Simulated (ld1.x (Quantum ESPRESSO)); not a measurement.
Reading a pseudo-wave (Am (Z = 95))

Columns: radius, all-electron u(r) and pseudo u(r) of the 6p shell (level -23.46 eV) of americium in the configuration [Xe] 4f14 5d10 5f7 6s2 6p6 6d0 7s1.75 7p0.25; LDA (PZ), scalar-relativistic, TM scheme, ld1.x (Quantum ESPRESSO) 7.5.

```tsv
r (bohr)	all-electron	pseudo
0.118	-0.2090	0.0104
0.235	0.3031	0.0410
0.353	0.0717	0.0911
0.470	-0.3445	0.1580
0.588	-0.4672	0.2403
0.705	-0.3132	0.3332
0.822	-0.0316	0.4331
0.940	0.2657	0.5357
1.058	0.5161	0.6340
1.175	0.6980	0.7208
1.292	0.8145	0.7906
1.410	0.8760	0.8386
1.528	0.8935	0.8610
1.645	0.8793	0.8580
1.763	0.8432	0.8322
1.880	0.7935	0.7892
1.998	0.7355	0.7344
2.115	0.6744	0.6742
2.232	0.6128	0.6128
2.350	0.5522	0.5522
2.468	0.4946	0.4946
2.585	0.4413	0.4413
2.702	0.3920	0.3920
2.820	0.3467	0.3467
2.938	0.3058	0.3058
3.055	0.2692	0.2692
```

Task: How many radial nodes do the two functions have?

Result: The all-electron 6p function has n − l − 1 = 4 (the table is too coarse to show those close to the nucleus); the pseudo-wave has 0, since the states of the same l below it are removed with the core.

Task: At about which radius was the pseudo-wave matched?

Result: 2.35 bohr. The columns agree to 0.0005 from 2.12 bohr on; several derivatives are matched, so the curves merge somewhat inside the radius.

Task: Where does each function peak?

Result: Outermost all-electron maximum near 1.53 bohr, pseudo maximum near 1.53 bohr (to the table’s step).

Task: Is the pseudo-wave norm-conserving?

Result: Yes: the TM scheme keeps the norm inside the radius equal to the all-electron one, which fixes the energy derivative of the logarithmic derivative at the level.

Timing: the run behind this took 3.4 s (wall time) on one thread (processor not recorded).
